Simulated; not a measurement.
All-electron atom: the cerium ion Ce+ in [Xe] 4f1 5d1 5f1 (not the ground configuration).

All-electron calculation, scalar-relativistic Kohn-Sham, OLYP, spin-polarised, spherical densities, point nucleus; open shells are filled with parallel spins first (spin-orbit coupling, left out, can overturn this in heavy ions). Program: a radial shooting solver on a logarithmic mesh with Libxc functionals.

Energy parts (eV):
part                      energy
total                 -241181.87
kinetic                255640.73
electron-nucleus      -583680.18
Hartree                 92637.89
exchange-correlation    -5780.31

Orbitals (lengths in bohr, moments of r in powers of bohr):
orbital,occ.,eigenvalue (eV),<r^4>,<1/r>,<r>
1s down,1,-40277.23,1.776e-06,63.34,0.02458
1s up,1,-40277.22,1.776e-06,63.34,0.02458
2s up,1,-6461.823,0.0002929,14.60,0.1052
2s down,1,-6461.783,0.0002929,14.60,0.1052
2p up,3,-5788.921,0.0002144,13.83,0.09236
2p down,3,-5788.892,0.0002144,13.83,0.09236
3s up,1,-1399.778,0.01189,5.302,0.2786
3s down,1,-1399.477,0.01188,5.303,0.2785
3p up,3,-1185.788,0.01242,5.020,0.2766
3p down,3,-1185.485,0.01241,5.021,0.2765
3d up,5,-882.2476,0.01030,4.764,0.2534
3d down,5,-881.9973,0.01029,4.765,0.2533
4s up,1,-291.2002,0.3041,2.213,0.6369
4s down,1,-290.3613,0.3039,2.213,0.6368
4p up,3,-221.2961,0.3987,2.042,0.6742
4p down,3,-220.4512,0.3983,2.042,0.6740
4d up,5,-120.7221,0.6658,1.782,0.7428
4d down,5,-119.8515,0.6651,1.782,0.7426
5s up,1,-50.3038,9.628,0.8738,1.513
5s down,1,-49.3697,9.623,0.8743,1.512
5p up,3,-32.8426,17.58,0.7496,1.740
5p down,3,-31.8924,17.99,0.7495,1.742
4f up,1,-15.2705,5.990,1.224,1.077
4f down,0,-14.3510,6.436,1.223,1.081
5d up,1,-11.5541,90.64,0.5133,2.508
5d down,0,-10.9800,114.5,0.4892,2.647
6s down,0,-10.6647,365.8,0.3272,3.816
6s up,0,-10.2064,384.7,0.3400,3.768
6p up,0,-6.7710,1128,0.2604,4.890
5f up,1,-2.4676,9930,0.1339,8.611

The highest occupied level is 5f up at -2.468 eV. The configuration is held as typed, so some empty levels lie below it. Spin moment in Bohr magnetons: 3. The density falls to 0.001 e/bohr^3 at r = 3.96 bohr. Summed over all electrons, <r^2> = 128.7 bohr^2, which gives a Langevin (diamagnetic) susceptibility term of -102 x 10^-6 cm^3/mol.

Run time: the run behind this took 0.38 s of wall time on one thread (processor not recorded).
